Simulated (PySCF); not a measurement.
# How exact exchange moves a shielding

Molecule: SMILES C=[CH][GeH2][NH][SiH3], C2H9GeNSi.

Atoms are numbered as in `[CH2:1]=[CH:2][GeH2:3][NH:4][SiH3:5]` (H(Xn): hydrogen on atom n). Ha(C1) is cis to Ge3; Hb(C1) is trans to Ge3.

GIAO shieldings (ppm, equivalent atoms averaged) in PySCF 2.14 on the PBE0-D3(BJ)/def2-SVP geometry, basis pcSseg-1, gas phase, non-relativistic:

```tsv
functional	exact exchange (%)	σ(Ge3)	σ(N4)	σ(Si5)
BLYP	0	1295.6	246.9	378.9
BP86	0	1306.2	252.7	383.8
PBE	0	1312.5	253.6	385.1
B3LYP	20	1348.4	255.4	390.8
PBE0	25	1378.4	263.0	400.1
mPW1PW91	25	1373.4	261.8	398.6
HF	100	1551.9	277.3	443.2
```

Question: Fit each shielding as a line in the percentage of exact exchange.

Answer: σ(Ge3) = 1306.5 + 2.48 x (rms 7.0 ppm); σ(N4) = 252.3 + 0.26 x (rms 3.0 ppm); σ(Si5) = 382.4 + 0.61 x (rms 2.5 ppm). The functionals also differ in their semilocal parts, which the line can't hold; Hartree–Fock has no correlation at all.

Question: What does the line predict for BHandHLYP (50 %), and what does the run give?

Answer: σ(Ge3): 1430.5 predicted, 1427.0 computed; σ(N4): 265.3 predicted, 265.0 computed; σ(Si5): 412.9 predicted, 409.4 computed ppm.

Time and hardware: 8 timed runs behind this (inputs of 14 atoms) needed 8.9 to 22 s of wall time each (median 18 s), on one thread of Arm Neoverse V2. Of these: HF/pcSseg-1 NMR shielding, 8.9 s; BLYP/pcSseg-1 NMR shielding, 22 s. The times give a sense of scale, and aren't a controlled comparison. The hosts were shared with other jobs, which can slow a run.
